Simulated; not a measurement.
Reactions of CH₃FMoS₂, SMILES `[CH3][Mo]([F])(=[S])=[S]`.

Calculated with an electronic-structure code (gas phase, PBE0-D4/def2-TZVP geometries, no zero-point term in ΔE). CCSD(T)/CBS adds triple-zeta CCSD(T) − MP2 to the extrapolated MP2 energy (def2 sets, frozen cores). This one scheme is used for every species. Functionals use def2-TZVPP. Elements past krypton have def2 core potentials. For Ge, Mo, Nb outer-core shells are correlated without core-valence functions, which leaves a few kJ/mol of doubt a bond. Scalar relativity is left out up to krypton. One conformer a species, not always the lowest.

```json
{"reaction": "`[CH3][Mo]([F])(=[S])=[S]` + `CO[SiH](O)F` → `[F][Mo]([F])(=[S])=[S]` + `CO[SiH](C)O`", "CCSD(T)/CBS(def2) (kJ/mol)": "59"}
{"reaction": "`[CH3][Mo]([F])(=[S])=[S]` + `F/C(Cl)=C\\C(F)F` → `[CH3][Mo](=[S])(=[S])[Cl]` + `FC(F)=CC(F)F`", "CCSD(T)/CBS(def2) (kJ/mol)": "-21"}
{"reaction": "`[CH3][Mo]([F])(=[S])=[S]` + `NBO` → `[CH3][Mo]([NH2])(=[S])=[S]` + `OBF`", "CCSD(T)/CBS(def2) (kJ/mol)": "-5"}
{"reaction": "`[CH3][Mo]([F])(=[S])=[S]` + `[F][GeH2][SiH2]Cl` → `[F][Mo](=[S])(=[S])[Cl]` + `C[SiH2][GeH2][F]`", "CCSD(T)/CBS(def2) (kJ/mol)": "?"}
{"reaction": "`[CH3][Mo]([F])(=[S])=[S]` + `[NH]=[Nb]([NH2])([F])[Cl]` → `[NH2][Mo]([F])(=[S])=[S]` + `[CH3][Nb](=[NH])([F])[Cl]`", "CCSD(T)/CBS(def2) (kJ/mol)": "27"}
```

(1) Fill in the missing values. (An estimate is asked.)

Largest T1 diagnostic: 0.025, for `[CH3][Mo]([F])(=[S])=[S]`, so its coupled-cluster energy is less sure.

## Answers

(1) The calculation gave: `[CH3][Mo]([F])(=[S])=[S]` + `[F][GeH2][SiH2]Cl` → `[F][Mo](=[S])(=[S])[Cl]` + `C[SiH2][GeH2][F]`: -36.1 kJ/mol.

Wall-clock times of runs on species here (5 to 13 atoms): PBE0-D4/def2-TZVPP single point (16 runs), 1.6 to 13 s each on 2 to 4 threads, plus one NVIDIA H100 GPU for one of the runs; CCSD(T)/def2-TZVPP single point (16 runs), 9.5 s to 8.3 min each on 2 to 4 threads, plus one NVIDIA H100 GPU for one of the runs. They ran on various AMD EPYC, Arm Neoverse and Intel Xeon processors (where recorded). Some hosts and some GPUs were shared, so the times are rough. The program was a development build.
